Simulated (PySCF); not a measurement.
## Radial density of Fm⁹⁶⁺ (fermium, charge +96)

M06, [He] 2s2, closed-shell 1S. All numbers are calculated (PySCF 2.14, the non-relativistic Hamiltonian (point nucleus), in an even-tempered Gaussian basis (17 s from 95 bohr⁻², ratio 2.2; 8 p from 140 bohr⁻², ratio 2.4; 5 d from 430 bohr⁻², ratio 2.4; 5 f from 650 bohr⁻², ratio 2.4; 4 g from 970 bohr⁻², ratio 2.4)).

| r (bohr) | 4πr²ρ (e/bohr) |
| --- | --- |
| 0.000240 | 0.4870 |
| 0.000403 | 1.334 |
| 0.000678 | 3.571 |
| 0.00114 | 9.211 |
| 0.00192 | 22.30 |
| 0.00323 | 48.49 |
| 0.00543 | 87.84 |
| 0.00913 | 116.4 |
| 0.0154 | 90.15 |
| 0.0258 | 34.69 |
| 0.0434 | 35.18 |
| 0.0730 | 25.73 |
| 0.123 | 2.043 |
| 0.207 | 0.006454 |

A non-relativistic calculation at this Z misses sizeable relativistic shifts.
